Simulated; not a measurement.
Total energies of Ni tetraethynylporphyrin (C28H12N4Ni) from the program at r2SCAN-D4/def2-SVP, gas phase (1 Eh = 27.2114 eV = 2625.5 kJ/mol). The reference geometry is relaxed at PBE-D4/def2-SVP.

| state | geometry | energy (Eh) |
| --- | --- | --- |
| charge 0 singlet | reference | -2799.55880 |
| charge 1 doublet | reference | -2799.31246 |
| charge -1 doublet | reference | -2799.62905 |
| charge 0 triplet | relaxed at PBE-D4/def2-SVP | -2799.54461 |
| free C atom (triplet) | – | -37.78739 |
| free N atom (quartet) | – | -54.51540 |
| free H atom (doublet) | – | -0.49921 |
| free Ni atom (triplet) | – | -1508.02412 |

Single mean-field runs in def2-SVP are fitted with def2-universal-jkfit.

(1) Work out the vertical ionisation energy to the doublet.

(2) Work out the vertical electron affinity, to the doublet.

(3) Give the fundamental gap IE − EA, the Mulliken electronegativity (IE + EA)/2 and the hardness (IE − EA)/2.

(4) Which of the charge 0 states is lowest, and how far above it are the others?

(5) What is the binding energy per atom against free atoms?

(1) E(charge 1 doublet) − E(charge 0 singlet) = -2799.31246 − (-2799.55880) = 0.24634 Eh = 6.70 eV. For comparison, −ε of the highest occupied level is 5.18 eV at this level, 1.52 eV less.

(2) E(charge 0 singlet) − E(charge -1 doublet) = -2799.55880 − (-2799.62905) = 0.07025 Eh = 1.91 eV. The basis lacks diffuse functions, which makes affinities too small.

(3) From the values in Eh: IE − EA = 0.24634 − 0.07025 = 0.17609 Eh = 4.79 eV; (IE + EA)/2 = 4.31 eV; (IE − EA)/2 = 2.40 eV. The HOMO–LUMO gap of the same run is 1.80 eV, 2.99 eV smaller than the fundamental gap.

(4) The singlet. triplet: -2799.54461 − (-2799.55880) = 0.01419 Eh = 37.3 kJ/mol.

(5) Atoms: 28 × (-37.78739) + 4 × (-54.51540) + 12 × (-0.49921) + 1 × (-1508.02412) = -2790.12316 Eh. Binding: -2790.12316 − (-2799.55880) = 9.43564 Eh = 256.76 eV, or 5.71 eV for each of 45 atoms (no zero-point energy, no counterpoise term).

The restricted singlet is unstable towards broken spin symmetry in Hartree–Fock (as tested in another run); at r2SCAN-D4/def2-SVP this wasn't settled. At r2SCAN-D4/def2-SVP the charge 1 doublet is spin-contaminated (final ⟨S²⟩ up to 1.03, 0.75 for a pure state). At r2SCAN-D4/def2-SVP the charge -1 doublet is spin-contaminated (final ⟨S²⟩ up to 0.97, 0.75 for a pure state). At r2SCAN-D4/def2-SVP the gap within one spin of the charge -1 doublet nearly closes, so an electron or hole may be smeared out by delocalisation error.

Cost: 4 timed runs behind this (r2SCAN-D4/def2-SVP single point; inputs of 45 atoms) took 7 to 18 s of wall time each, on one NVIDIA H100 GPU, with 2 threads of AMD EPYC 7R13. Launch command: `dft run in.yaml --threads 2 --pin off --events-out ev --progress --plain --max-ram 22528MiB --backend cuda --devices 0, --max-vram 18GiB`. The hosts and some GPUs were shared, and the program was a development build.
